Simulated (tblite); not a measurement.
Species: C7H6O2S.
SMILES: `C=CC#CC#CS(C)(=O)=O`

Structure optimised with GFN2-xTB, isolated species.

Take the most abundant isotopes and a rigid rotor. 

Give the principal moments of inertia and the rotational constants in MHz.

Ia = 125.46, Ib = 1457.52, Ic = 1471.18 u·Å²; 505379 MHz·u·Å²/I gives A = 4028, B = 346.7, C = 343.5 MHz.

What kind of rotor is it?

A near-prolate asymmetric top: κ = (2 × 346.7 − 4028 − 343.5)/(4028 − 343.5) = -1.00.

What does the inertial defect say?

Not planar: Δ = Ic − Ia − Ib = -111.80 u·Å². For a rigid frame Δ = −2 Σ m c², so Σ m c² = 55.90 u·Å² lies off the ab plane: 5.60 from hydrogen and 50.30 from heavier atoms. The atom farthest from that plane is 1.95 Å away.

Give the coordinates in the principal-axis frame, origin at the centre of mass.

The sense of each axis is arbitrary; atoms in the order of the calculation.
| atom | mass (u) | a (Å) | b (Å) | c (Å) |
| --- | --- | --- | --- | --- |
| C1 | 12.000 | 5.426 | 0.621 | 0.240 |
| C2 | 12.000 | 4.617 | -0.363 | -0.146 |
| C3 | 12.000 | 3.219 | -0.264 | -0.118 |
| C4 | 12.000 | 2.007 | -0.188 | -0.097 |
| C5 | 12.000 | 0.657 | -0.122 | -0.058 |
| C6 | 12.000 | -0.551 | -0.030 | -0.049 |
| S7 | 31.972 | -2.290 | -0.047 | 0.079 |
| C8 | 12.000 | -2.755 | 1.380 | -0.937 |
| O9 | 15.995 | -2.764 | -1.251 | -0.541 |
| O10 | 15.995 | -2.630 | 0.210 | 1.449 |
| H11 | 1.008 | 5.039 | 1.560 | 0.599 |
| H12 | 1.008 | 6.497 | 0.513 | 0.209 |
| H13 | 1.008 | 5.008 | -1.308 | -0.504 |
| H14 | 1.008 | -3.836 | 1.459 | -0.921 |
| H15 | 1.008 | -2.305 | 2.267 | -0.508 |
| H16 | 1.008 | -2.404 | 1.210 | -1.948 |

Its GFN2-xTB frequencies are all real (lowest 15 cm⁻¹). Constants of a rigid frame at the computed geometry: no zero-point averaging, no centrifugal distortion.

The run took 0.26 s on Arm Neoverse V2, one thread, no GPU, shared host. These figures are those of the optimisation.
